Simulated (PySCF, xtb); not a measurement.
Al(H)2(OH)(OH2) (AlH5O2), SMILES O.[OH][AlH2] (of its parts, which are bonded in the computed structure), neutral, multiplicity 1.

Harmonic wavenumbers (cm⁻¹) from xtb with GFN2-xTB at its own minimum, in rising order: 80, 135, 201, 283, 339, 429, 453, 470, 494, 701, 788, 895, 1395, 1713, 1777, 3503, 3539, 3787.

Q: What does r2SCAN-D4/def2-TZVP (PySCF 2.14.0) give at its own minimum? (Estimate from the structure and the level; the computed values follow.)

A: 165, 227, 286, 394, 406, 474, 634, 654, 681, 729, 774, 834, 1599, 1874, 1900, 3613, 3811, 3917. Paired by order, the mean absolute difference is 119 cm⁻¹ and the zero-point energies are 30.0 and 32.8 kcal/mol.
